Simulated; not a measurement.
Correlation energies from several functionals, in hartree. Species: Am2+ [Rn] 5f7; V5+ [Ar]; Mg [Ne] 3s2; He+ 1s1; Sm21+ [Kr] 4d5. All-electron calculation, non-relativistic Kohn-Sham, r2SCAN, spin-polarised, spherical densities, point nucleus; meta-GGA in the generalised Kohn-Sham scheme. Program: a radial shooting solver on a logarithmic mesh with Libxc functionals. Every spin shell is full or empty, so the densities are truly spherical. Functionals are evaluated on that one density, not self-consistently.

| functional | Am2+ | V5+ | Mg | He+ | Sm21+ |
|---|---|---|---|---|---|
| PW92 | -9.9569 | -1.6183 | -0.88776 | -0.029449 | -4.5585 |
| Wigner | -4.9723 | -0.96153 | -0.60467 | 0 | -2.1748 |
| Chachiyo | -9.8467 | -1.5931 | -0.87063 | -0.029221 | -4.5057 |
| P86 | -6.6582 | -0.89473 | -0.46405 | 0.0023005 | -2.7691 |
| PW91 | -6.3651 | -0.85769 | -0.44964 | -0.0072880 | -2.6079 |
| AM05 | -9.4194 | -1.4759 | -0.79849 | -0.025733 | -4.2562 |
| TPSS | -5.9396 | -0.78111 | -0.41466 | 0 | -2.3712 |
| r2SCAN | -6.0008 | -0.76671 | -0.41317 | 0 | -2.3657 |
| Tao-Mo | -5.8279 | -0.72291 | -0.36974 | 0 | -2.2910 |

Timing: 5 timed runs behind this needed 0.05 to 0.28 s of wall time each (median 0.11 s), on one thread (processor not recorded).
